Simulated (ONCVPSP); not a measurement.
Scattering properties, ONCV potential for Nd (Z = 60)

ONCVPSP 4.0.1 input, shortened (lines: element, Z, core and valence counts, functional; n l f; lmax; l rc ep ncon nbas qcut; lloc lpopt rc5 dvloc0; l nproj debl; icmod fcfact rcfact), PBEsol, scalar-relativistic:

```
  Nd 60.00    9    4  -116133      upf
    1    0    2.00
    2    0    2.00
    2    1    6.00
    3    0    2.00
    3    1    6.00
    3    2   10.00
    4    0    2.00
    4    1    6.00
    4    2   10.00
    4    3    4.00
    5    0    2.00
    5    1    6.00
    6    0    2.00
    3
    0    2.15    0.00    4    8    4.30
    1    2.40    0.00    4    7    7.30
    2    2.50    0.27    4    7    4.00
    3    0.90    0.00    4    8   19.80
    4    1    0.90    0.00
    0    2    2.50
    1    2    3.20
    2    2    1.30
    3    3    0.60
    3    4.25    1.65
```

In the d channel the program set the typed energies aside and used 0.050, 1.350 Ha.

The phase is arctan(r·R′/R) of the radial function R(r), unwrapped; energies in Ha, scanned from -3 to 5 Ha. A pole is an energy at which the radial function vanishes at the test radius. The pseudo phase is shifted by a multiple of π to meet the all-electron one at the reference energy, and phase errors are pseudo minus all-electron; the curves can meet again beyond the range given. Levels narrower than the energy grid can be missing from the lists of poles.

For each channel, where are the poles, and over which energies does the pseudopotential scatter like the atom?

```json
{"channel": "s", "radius (bohr)": "2.19", "reference energy (Ha)": "-0.13", "poles, all-electron": "-1.10, 4.58", "poles, pseudo": "-1.10, 4.27", "unbroken range about the reference energy with phases within 0.05 rad": "the whole range", "phase error 1 Ha above the reference energy (rad)": "-0.002"}
{"channel": "p", "radius (bohr)": "2.44", "reference energy (Ha)": "-0.81", "poles, all-electron": "-0.44, 3.96", "poles, pseudo": "-0.44, 3.98", "unbroken range about the reference energy with phases within 0.05 rad": "below 2.1", "phase error 1 Ha above the reference energy (rad)": "-0.001"}
{"channel": "d", "radius (bohr)": "2.54", "reference energy (Ha)": "0.05", "poles, all-electron": "0.75, 4.82", "poles, pseudo": "0.75, 4.39", "unbroken range about the reference energy with phases within 0.05 rad": "below 4.6", "phase error 1 Ha above the reference energy (rad)": "-0.000"}
{"channel": "f", "radius (bohr)": "0.91", "reference energy (Ha)": "-0.07", "poles, all-electron": "3.64", "poles, pseudo": "3.64", "unbroken range about the reference energy with phases within 0.05 rad": "the whole range", "phase error 1 Ha above the reference energy (rad)": "-0.000"}
```

Note: ghosts flagged at negative energy: s at -152.0 eV; GHOST(+) flagged for p at 57.1 eV. A true bound ghost makes a file unfit for plane-wave use.

Phases in the s channel:

| E (Ha) | all-electron | pseudo |
| --- | --- | --- |
| -2.98 | 1.223 | 1.223 |
| -2.54 | 1.100 | 1.100 |
| -2.10 | 0.671 | 0.671 |
| -1.66 | -1.013 | -1.013 |
| -1.22 | -1.515 | -1.515 |
| -0.78 | -1.672 | -1.672 |
| -0.34 | -1.782 | -1.782 |
| 0.10 | -1.912 | -1.912 |
| 0.54 | -2.144 | -2.144 |
| 0.98 | -2.752 | -2.755 |
| 1.42 | -3.793 | -3.802 |
| 1.86 | -4.266 | -4.273 |
| 2.30 | -4.450 | -4.456 |
| 2.74 | -4.545 | -4.552 |
| 3.18 | -4.604 | -4.612 |
| 3.62 | -4.646 | -4.657 |
| 4.06 | -4.679 | -4.695 |
| 4.50 | -4.708 | -4.732 |
| 4.94 | -4.734 | -4.774 |

Time and hardware: the ONCVPSP run behind this needed 5.6 s (wall time) on one thread (processor not recorded).
